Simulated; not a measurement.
Reaction (formal exchange of groups at the Al–B bond): `[CH3][Al]([Cl])[BH]O` + `CC(C)I` → `[CH3][Al]([Cl])[I]` + `CC(C)BO`

Calculated with an electronic-structure code (gas phase, PBE0-D4/def2-TZVP geometries, no zero-point term in ΔE). CCSD(T)/CBS is the MP2 limit (def2-TZVPP, def2-QZVPP) plus CCSD(T) − MP2 in def2-TZVPP, frozen cores. DFT in def2-TZVPP. Elements past krypton have def2 core potentials. For I outer-core shells are correlated without core-valence functions, which leaves a few kJ/mol of doubt a bond. Each species was taken in one conformer, which may not be the lowest.

```csv
level,ΔE (kcal/mol)
r2SCAN-D4,-53.8
ωB97X-V,-52.6
ωB97M-V,-53.8
B2PLYP,-52.5
CCSD(T)/def2-TZVPP,-52.0
HF/def2-QZVPP,-56.2
HF/CBS(def2),-56.2
CCSD/CBS(def2),-53.0
```

**Question.** What does CCSD(T)/CBS give? (An estimate is asked.)

**Answer.** The calculation gave: -52.2 kcal/mol. The listed levels differ from it by -1.6, -0.4, -1.6, -0.3, 0.2, -4.0, -4.0, -0.8 kcal/mol.

Largest T1 diagnostic among the species: 0.012.

From PBE to PBE0 (25 % exact exchange), in def2-TZVPP and without D4, ΔE moves by −2.8 kcal/mol. In def2-TZVPP, CCSD(T) changes the Hartree–Fock value by +4.3 kcal/mol (the triples alone add +0.8 kcal/mol) and MP2 changes it by +2.1 kcal/mol.

CCSD(T)/CBS has its own doubt, a few kJ/mol and more with outer-core shells, so smaller differences from it don't rank the levels.

Wall times of runs on species here (7 to 14 atoms): PBE0-D4/def2-TZVPP single point (4 runs), 2.2 to 3.7 s each; wB97X-V/def2-TZVPP single point (4 runs), 6.5 to 9 s each; MP2/def2-QZVPP single point (4 runs), 16 to 40 s each; CCSD(T)/def2-TZVPP single point (4 runs), 96 s to 4.3 min each. They ran on 2 to 4 threads of Arm Neoverse V1 or Arm Neoverse V2 (where recorded). Some hosts were shared, and the program was a development build.
